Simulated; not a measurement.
The numbers below are computed, except where a source is named.
All-electron atom: Ru V in [Ar] 3d10 4s2 4p5.75 4d4 5s0.25 (fractional occupations, a model configuration). Level of theory: scalar-relativistic Kohn-Sham, BLYP, spin-unpolarised, spherical densities, finite nucleus; Fermi nuclear charge, rms radius 4.4809 fm (a radial shooting solver on a logarithmic mesh with Libxc functionals).

Normalised radial functions P(r) = r R(r), r in bohr:

r	3p
0.002673	0.0086
0.004084	0.0183
0.006241	0.0389
0.009537	0.0813
0.01457	0.1643
0.02227	0.3146
0.03403	0.5505
0.05199	0.8299
0.07945	0.9596
0.1214	0.5828
0.1855	-0.4648
0.2835	-1.5406
0.4332	-1.5866
0.6619	-0.7489
1.011	-0.1427
1.546	-0.0079
2.362	-0.0001
3.609	0.0000
5.514	0.0000
8.426	0.0000

3p: eigenvalue -501.84 eV, 1 radial node at r = 0.158 bohr, <r> = 0.403 bohr, 90 % of the charge inside 0.608 bohr.

Time and hardware: the calculation behind this took 0.16 s on one thread (processor not recorded).
